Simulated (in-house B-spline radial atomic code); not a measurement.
**Db LXXXI (Db80+): [Ar] (3d3/2)4 (3d5/2)3**

Method: Dirac-Hartree-Fock, average of the jj configuration, Fermi nucleus of rms radius 5.95995 fm. Calculated with a radial B-spline atomic code at the basis-set limit.

Screening seen three ways: the hydrogenic charge with the same mean radius, Z_r = [3n² - l(l+1)]/(2<r>), the one with the same energy, Z_e = n√(-2ε), and Slater's rules. Values are occupation-weighted means over j. An effective charge above Z reflects the relativistic contraction of the inner shells.

```json
{"shell": "1s", "electrons": "2", "ε (eV)": "-168530", "<r> (bohr)": "0.01106", "Z_r": "135.66", "Z_e": "111.30", "Slater": "104.70"}
{"shell": "2s", "electrons": "2", "ε (eV)": "-38453", "<r> (bohr)": "0.04528", "Z_r": "132.50", "Z_e": "106.33", "Slater": "100.85"}
{"shell": "2p", "electrons": "6", "ε (eV)": "-32395", "<r> (bohr)": "0.04381", "Z_r": "114.13", "Z_e": "97.59", "Slater": "100.85"}
{"shell": "3s", "electrons": "2", "ε (eV)": "-14355", "<r> (bohr)": "0.1162", "Z_r": "116.23", "Z_e": "97.44", "Slater": "93.75"}
{"shell": "3p", "electrons": "6", "ε (eV)": "-12630", "<r> (bohr)": "0.1207", "Z_r": "103.59", "Z_e": "91.41", "Slater": "93.75"}
{"shell": "3d", "electrons": "7", "ε (eV)": "-11257", "<r> (bohr)": "0.1106", "Z_r": "94.97", "Z_e": "86.29", "Slater": "84.90"}
```

The least bound orbital is 3d5/2 at -11040 eV, while the most diffuse is 3p3/2 (<r> = 0.1271 bohr against 0.1137 bohr): energy order and size order differ.

For the 1s electron the small component carries 17.5 % of the norm, the zero-frequency Breit interaction raises the level by 809.6 eV, self-energy by 616.5 eV, and vacuum polarisation lowers it by 191.1 eV.

Timing: the calculation behind this took 0.37 s (wall time) on one thread (processor not recorded).
